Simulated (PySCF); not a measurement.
Labels have come off several samples. The candidates:

A. `C=C[C@@H](F)C1=CC[C@H]1F`
B. `InChI=1S/C7H8F2/c1-5-4-6(8)2-3-7(5)9/h2,4,7H,3H2,1H3/t7-/m0/s1`
C. SMILES CC(=O)C(=O)C[SiH2]O

Spectrum 1. ¹H NMR (300 MHz, computed): δ 6.31 (m, 1H), 5.44 (m, 1H), 4.84 (m, 1H), 2.98 (m, 1H), 2.62 (m, 1H), 2.20 (s, 3H). ¹³C{¹H} NMR (computed): δ 166.8 (C), 143.9 (C), 128.2 (CH), 105.2 (CH), 89.0 (CH), 33.7 (CH2), 24.7 (CH3).

Spectrum 2. ¹H NMR (300 MHz, computed): δ 6.50 (m, 1H), 6.19 (m, 1H), 5.51 (m, 1H), 5.50 (m, 1H), 5.50 (m, 1H), 5.48 (m, 1H), 2.82 (m, 1H), 2.72 (m, 1H). ¹³C{¹H} NMR (computed): δ 157.0 (C), 145.6 (CH), 139.0 (CH), 123.8 (CH2), 96.4 (CH), 90.2 (CH), 40.0 (CH2).

Spectrum 3. ¹H NMR (300 MHz, computed): δ 5.30 (br s, 1H), 5.01 (t, 2H), 2.64 (s, 3H), 2.39 (t, 2H). ¹³C{¹H} NMR (computed): δ 217.5 (C), 205.4 (C), 39.0 (CH2), 27.7 (CH3).

PySCF calculation with structure optimised with GFN2-xTB and NMR shieldings at PBE0/pcSseg-1/GIAO; equivalent nuclei averaged, single conformer, in vacuum, non-relativistic Hamiltonian.

Shifts are taken against calculated references (same method and geometry level): ¹H (31.72 ppm), ¹³C (186.93 ppm) against TMS. Splittings of carbon signals by F and P are missing where no couplings were computed. Where no couplings were computed, multiplicities follow the n + 1 count of equivalent neighbours, and m marks all less simple cases (inequivalent or close neighbours, rings, F or P nearby). Shifts are as computed. Against solution values, carbons near 30 ppm lie about +3 ppm off and those near 130 ppm about +5 ppm. Of 1309 compounds with measured shifts, 239 miss one by over three times the rms of a fit or turn the order of signals round; such compounds aren't used in these exercises. OH and NH positions are gas-phase values without hydrogen bonding to other molecules.

**Question.** Which spectrum belongs to which compound?

**Answer.** 1–B, 2–A, 3–C.

- Spectrum 1 (B): 7 ¹³C signals; δC 143.9 is a fully substituted alkene carbon; δC 128.2 is an alkene CH.
- Spectrum 2 (A): 7 ¹³C signals; δC 157.0 is a fully substituted alkene carbon; δC 145.6 is an alkene CH.
- Spectrum 3 (C): 4 ¹³C signals; δC 217.5 is a ketone carbonyl carbon; δC 205.4 is a ketone carbonyl carbon.

Cost: 3 timed runs behind this (PBE0/pcSseg-1 NMR shielding; inputs of 16 to 17 atoms) took 34 to 60 s of wall time each, on one thread of Arm Neoverse N1 or Arm Neoverse V2. The hosts were shared with other jobs, which can slow a run.
